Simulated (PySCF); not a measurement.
# How methods differ on the excitation energy of At²⁺

At²⁺ [Xe] 4f14 5d10 6s2 6p3 (4S) → At²⁺ [Xe] 4f14 5d10 6s1 6p4 (4P), as a difference of total energies. Calculation: PySCF 2.14, in x2c-TZVPPall; scalar relativity by spin-free X2C-1e. Correlated levels: valence and next inner shell: [Kr] 4d10 4f14 frozen. The calculations carry no spin-orbit coupling.

| method | excitation energy (eV) |
| --- | --- |
| UHF | 13.650 |
| MP2 (valence and next inner shell) | 13.969 |
| SCS-MP2 (valence and next inner shell) | 13.838 |
| CCSD (valence and next inner shell) | 13.443 |
| CCSD(T) (valence and next inner shell) | 13.137 |

How much does correlation contribute at CCSD(T) (valence and next inner shell)?

13.137 − (13.650) = -0.513 eV, measured against UHF.

Spin-orbit coupling is strong in these open shells (close to jj coupling). The scalar numbers leave it out and a first-order estimate fails, so it can dominate the gap to the real levels.

The coupled-cluster amplitudes are large for the upper state (T1 above 0.03 or a double amplitude above 0.15), so a single reference is strained.
